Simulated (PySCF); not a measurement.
# Correlation energy of Po²⁺ (polonium, charge +2)

[Xe] 4f14 5d10 6s2 6p1 6d1, one real determinant (an excited configuration). Computed with PySCF 2.14 in aug-cc-pVTZ-PP with ECP60MDF (6s5p4d2f, 55 functions), with a scalar-relativistic core potential. Frozen: 5s2 5p6 5d10; 4 electrons correlated.

```json
{"level": "CCSD", "correlation energy (mhartree)": "-95.82"}
{"level": "(T)", "correlation energy (mhartree)": "-25.21"}
{"level": "CCSD(T)", "correlation energy (mhartree)": "-121.03"}
```

Diagnostics: T1 = 0.052, D1 = 0.1432, largest double amplitude 0.778.

The real determinant used has ⟨L²⟩ near 8 against 12 for a pure F term, so it mixes terms. Spin-orbit coupling, absent here, splits the open shell strongly. The outer electron is Rydberg-like, and this basis confines it to a smaller radius and binds it less than a complete one would. T1 exceeds 0.03, a sign that the reference determinant is poor. A double-excitation amplitude exceeds 0.15, a sign of near-degeneracy.

Cost of the coupled-cluster step: about 2.1 core-seconds, for 4 correlated electrons.

Iterations:

```
CC2 = 0
CCSD nocc = (np.int64(3), np.int64(1)), nmo = (46, 46)
frozen orbitals [[0, 1, 2, 3, 4, 5, 6, 7, 8], [0, 1, 2, 3, 4, 5, 6, 7, 8]]
max_cycle = 100
direct = 0
conv_tol = 1e-08
conv_tol_normt = 1e-06
diis_space = 8
diis_start_cycle = 0
Init t2, MP2 energy = -0.0470344140190742
Init E_corr(UCCSD) = -0.04703441402623
cycle = 1  E_corr(UCCSD) = -0.058323879411623  dE = -0.0112894654  norm(t1,t2) = 0.0876761
cycle = 2  E_corr(UCCSD) = -0.0632481421529771  dE = -0.00492426274  norm(t1,t2) = 0.0722269
cycle = 3  E_corr(UCCSD) = -0.0770144871308162  dE = -0.013766345  norm(t1,t2) = 0.0657185
cycle = 4  E_corr(UCCSD) = -0.0825799888052682  dE = -0.00556550167  norm(t1,t2) = 0.046222
cycle = 5  E_corr(UCCSD) = -0.0859302083697547  dE = -0.00335021956  norm(t1,t2) = 0.0374084
cycle = 6  E_corr(UCCSD) = -0.0811715491753021  dE = 0.00475865919  norm(t1,t2) = 0.0331027
cycle = 7  E_corr(UCCSD) = -0.0909675403005614  dE = -0.00979599113  norm(t1,t2) = 0.0423633
cycle = 8  E_corr(UCCSD) = -0.0963926857807988  dE = -0.00542514548  norm(t1,t2) = 0.0202963
cycle = 9  E_corr(UCCSD) = -0.0951151499928869  dE = 0.00127753579  norm(t1,t2) = 0.00447506
cycle = 10  E_corr(UCCSD) = -0.0960019889794647  dE = -0.000886838987  norm(t1,t2) = 0.00259155
cycle = 11  E_corr(UCCSD) = -0.0957812580074705  dE = 0.000220730972  norm(t1,t2) = 0.000643805
cycle = 12  E_corr(UCCSD) = -0.0958310760009864  dE = -4.98179935e-05  norm(t1,t2) = 0.00016394
cycle = 13  E_corr(UCCSD) = -0.0958260847828769  dE = 4.99121811e-06  norm(t1,t2) = 2.40986e-05
cycle = 14  E_corr(UCCSD) = -0.0958245457683254  dE = 1.53901455e-06  norm(t1,t2) = 4.62037e-06
cycle = 15  E_corr(UCCSD) = -0.0958248169014481  dE = -2.71133123e-07  norm(t1,t2) = 1.0144e-06
cycle = 16  E_corr(UCCSD) = -0.0958248200103962  dE = -3.10894806e-09  norm(t1,t2) = 3.23588e-08
UCCSD converged
E(UCCSD) = -235.447497120264  E_corr = -0.0958248200103962
UCCSD(T) correction = -0.0252133145365257
```

The reference is one real determinant that mixes LS terms of this configuration.
